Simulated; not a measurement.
Md, 101 electrons, occupied as [Rn] 5f13 7s2. Calculated with a radial shooting solver on a logarithmic mesh with Libxc functionals: scalar-relativistic Kohn-Sham, PBE, spin-polarised, spherical densities, point nucleus; open shells are filled with parallel spins first (spin-orbit coupling, left out, can overturn this in heavy ions).

Radial electron density D(r) = 4 pi r^2 rho(r):

r (bohr)  D(r) (e/bohr)    spin D(r)
0.002621          98.07   0.00000144
0.003076          110.7   0.00000150
0.003638          123.4   0.00000149
0.004304          134.9   0.00000134
0.005091          144.0     1.00e-06
0.005975          149.5     4.17e-07
0.007068          151.2    -5.86e-07
0.008361          148.7  -0.00000219
0.00989           142.8  -0.00000479
0.01161           136.0  -0.00000888
0.01373           130.9   -0.0000164
0.01624           131.5   -0.0000301
0.01921           140.7   -0.0000552
0.02273           158.4   -0.0000989
0.02667           179.4    -0.000162
0.03155           198.0    -0.000237
0.03732           204.5    -0.000234
0.04415           195.2     0.000132
0.05181           177.4      0.00150
0.06129           163.0      0.00560
0.0725            166.0       0.0156
0.08576           184.8       0.0365
0.1006            199.6       0.0724
0.119             191.6        0.131
0.1408            160.5        0.207
0.1666            133.2        0.281
0.1955            132.0        0.315
0.2313            147.0        0.278
0.2736            146.2        0.162
0.3236            115.9       0.0328
0.3798            79.00      0.00195
0.4492            57.10        0.158
0.5314            53.68        0.497
0.6286            52.57        0.876
0.7436            44.71         1.11
0.8727            34.17         1.12
1.032             24.89        0.939
1.221             18.14        0.666
1.445             12.65        0.405
1.695             8.194        0.218
2.005             4.665       0.0983
2.372             2.507       0.0388
2.806             1.422       0.0136
3.293            0.9357      0.00393
3.895            0.6394    -0.000321
4.608            0.4046     -0.00177
5.451            0.2163     -0.00170
6.397           0.09823     -0.00111
7.567           0.03398    -0.000525
8.951          0.008838    -0.000179
10.59          0.001645   -0.0000422
12.43         0.0002340  -0.00000729

D(r) has 5 maxima, at r = 0.00696, 0.0367, 0.105, 0.251, 0.562 bohr, and minima at 0.0148, 0.0648, 0.182, 0.515 bohr, inside which lie 1.81, 10.66, 30.34, 63.61 electrons.

Time and hardware: the calculation behind this needed 0.44 s on one thread (processor not recorded).
